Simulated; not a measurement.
Reactions of `[OH][Al]([SH])[O][SiH3]`.

Program: an electronic-structure code. Geometries: PBE0-D4/def2-TZVP. ΔE: electronic, gas phase. CBS: MP2 limit from def2 TZ/QZ plus the TZ coupled-cluster correction, frozen cores. This one scheme is used for every species. def2 core potentials past Kr. For Ta outer-core shells are correlated without core-valence functions, which leaves a few kJ/mol of doubt a bond. Each species was taken in one conformer, which may not be the lowest.

Order these by ΔE at CCSD(T)/CBS, lowest first. (Best estimate.)
A. `[OH][Al]([SH])[O][SiH3]` + `CCB(C)O` → `[CH3][Al]([OH])[SH]` + `CCB(O)O[SiH3]`
B. `[OH][Al]([SH])[O][SiH3]` + `OC(F)[SiH3]` → `[F][Al]([SH])[O][SiH3]` + `OC(O)[SiH3]`
C. `[OH][Al]([SH])[O][SiH3]` + `O[Si]F` → `F[Si]O[SiH3]` + `[OH][Al]([OH])[SH]`
D. `[OH][Al]([SH])[O][SiH3]` + `[NH2][Ta]([OH])([OH])=[S]` → `[NH2][Al]([SH])[O][SiH3]` + `[OH][Ta]([OH])([OH])=[S]`
E. `[OH][Al]([SH])[O][SiH3]` + `COBF` → `[OH][AlH][SH]` + `COB(F)O[SiH3]`
F. `[OH][Al]([SH])[O][SiH3]` + `CC` → `C[CH2][Al]([OH])[SH]` + `O[SiH3]`
G. `[OH][Al]([SH])[O][SiH3]` + `N[SiH2][SiH](F)S` → `[SiH3][O][Al]([SH])[SH]` + `N[SiH2][SiH](O)F`
H. `[OH][Al]([SH])[O][SiH3]` + `COc1ccccc1` → `C[O][Al]([OH])[O][SiH3]` + `Sc1ccccc1`

B (-11.8 kcal/mol), H (-5.9 kcal/mol), G (-3.0 kcal/mol), D (-0.7 kcal/mol), C (+3.2 kcal/mol), A (+5.4 kcal/mol), E (+8.1 kcal/mol), F (+40.4 kcal/mol).

Largest T1 diagnostic: 0.020, for `[OH][Ta]([OH])([OH])=[S]`.

Wall-clock times of runs on species here (4 to 16 atoms): PBE0-D4/def2-TZVP relaxation (25 runs), 2.7 s to 2.1 min each on 2 to 4 threads, plus one NVIDIA H100 GPU for 6 of the runs; PBE0-D4/def2-TZVP vibrational analysis (21 runs), 20 s to 4.5 min each on 2 to 4 threads, plus one NVIDIA H100 GPU for 5 of the runs. They ran on various AMD EPYC and Arm Neoverse processors (where recorded). Some hosts and some GPUs were shared with other jobs. The program was a development build.
